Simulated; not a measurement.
Isolated molecules relaxed with PBE0-D4/def2-TZVP; ΔE leaves out vibrations. CBS: MP2 limit from def2 TZ/QZ plus the TZ coupled-cluster correction, frozen cores. This one scheme is used for every species. Each species was taken in one conformer, which may not be the lowest.

Consider the cleavage of the Si–Si bond: `C[SiH](Cl)[SiH2]O` + `PS` → `O[SiH2]PS` + `C[SiH2]Cl`.

```tsv
species	HF/def2-QZVPP energy (Eh)
`C[SiH](Cl)[SiH2]O`	-1154.40466
`PS`	-740.06612
`O[SiH2]PS`	-1105.14477
`C[SiH2]Cl`	-789.33843
```

Work out ΔE.

ΔE = (-1105.14477) + (-789.33843) − (-1154.40466) − (-740.06612) = -0.01242 Eh = -7.8 kcal/mol. CCSD(T)/CBS gives -8.0 kcal/mol.

Largest T1 diagnostic among the species: 0.013.

Wall-clock times of runs on species here: PBE0-D4/def2-TZVP vibrational analysis (3 runs), 20 s to 2.3 min each. They ran on 2 threads of Arm Neoverse V1 or Intel Xeon at 2.6 GHz (where recorded). Some shared hosts; development build.
